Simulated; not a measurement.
# Abstraction of F: AlF3 + C2H3F2 → AlF2 + C2H3F3

Species: AlF3 `[F][Al]([F])[F]`, singlet; C2H3F2 `[CH2]C(F)F`, doublet; AlF2 `[F][Al][F]`, doublet; C2H3F3 (1,1,2-trifluoroethane) `FCC(F)F`, singlet. A radical takes F: the energy is the difference in strength between the Al–F bond broken and the C–F bond made.

Shapes, held fixed at every level: PBE0-D4/def2-TZVP. Flexible molecules stand in one conformer, not always the lowest. Programs: an electronic-structure code. Electronic energies: no zero-point or thermal term.

```csv
level,kind,ΔE (kJ/mol),less CCSD(T)/CBS estimate,core time (sum over the molecules)
HF/def2-SVP,Hartree–Fock,+183.3,+5.0,–
PBE-D4/def2-TZVPP,GGA,+144.2,-34.1,14 s
r2SCAN-D4/def2-TZVPP,meta-GGA,+174.0,-4.3,25 s
B3LYP-D4/def2-TZVPP,global hybrid,+166.7,-11.6,20 s
BHLYP-D4/def2-TZVPP,global hybrid,+179.3,+1.0,15 s
PBE0-D4/def2-TZVPP,global hybrid,+155.5,-22.8,17 s
B2PLYP/def2-TZVPP,double hybrid,+172.8,-5.5,24 s
CCSD(T)/CBS estimate,coupled cluster or CI,+178.3,0.0,7.8 min
```

The highest level, CCSD(T)/CBS estimate, gives ΔE = +178.3 kJ/mol; the levels span +144.2 to +183.3. The column of differences is taken from that level and isn't an error. No measured value is set beside it here. Open shells run unrestricted unless RO is named. The CBS estimate extrapolates MP2 from def2-TZVPP and def2-QZVPP and adds CCSD(T) − MP2 in the triple-zeta set, cores frozen. Core time is wall time times threads, on shared x86 and Arm servers, and rough.

Cost: 31 of the runs behind this (inputs of 3 to 8 atoms) took 0.35 to 71 s of wall time each (median 1.6 s), on 2 to 4 threads of AMD EPYC 7R13 or AMD EPYC 9R45 (where recorded). Of these: PBE-D4/def2-TZVPP single point (4 runs), 0.35 to 2 s each on 2 to 4 threads; PBE0-D4/def2-TZVP vibrational analysis (3 runs), 5.5 to 71 s each on 2 threads. Each time covers all that its run computed. Some hosts were shared, so the times are rough. The program was a development build.
